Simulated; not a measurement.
Someone proposes this structure and relaxes it. Ga3O2, start arrangement: trigonal bipyramid, atoms in the order Ga-O-Ga-Ga-O.

```xyz
5

Ga     1.2145     0.0000     0.0000
O     -0.6073     1.0518     0.0000
Ga    -0.6073    -1.0518     0.0000
Ga     0.0000     0.0000     1.7250
O      0.0000     0.0000    -1.7250
```
Charge 0, spin multiplicity 2.

**Question.** What does the optimisation end at, by PBE-D3(BJ)/def2-TZVP, unrestricted?

**Answer.** After 11 energy evaluations the energy has fallen by 162.7 kcal/mol and the atoms rearrange to a network that is planar, 5 bonds (1 Ga with 1 neighbour, 2 Ga with 2 neighbours, 1 O with 2 neighbours, 1 O with 3 neighbours). Against the start: No longer counted as bonds: Ga1–Ga4 (2.11 → 3.63 Å), Ga3–Ga4 (2.11 → 3.63 Å). Ga1–Ga3, across the Ga2O2 ring, lengthens (2.10 → 2.83 Å) and is counted as a bond at neither end. The end point (C2v): minimum.

Final geometry:
```xyz
5

Ga     1.3179     0.5451    -0.7007
O     -0.0974     0.1686     0.7270
Ga    -1.1311    -0.8688    -0.7007
Ga    -0.3365     0.5829     2.5342
O      0.2470    -0.4278    -1.8598
```

At the end point <S²> = 0.75. The multiplicity was held at 2; other spin states were not compared, and one may lie lower. Bonds are judged by distance (1.2 times the sum of covalent radii, 1.32 for bridging hydrogen, 1.5 where pieces are held stiffly; atoms across a flat four-ring of two O, N, S or halogen bridges, and doubly bridged s-block atoms, are not joined).
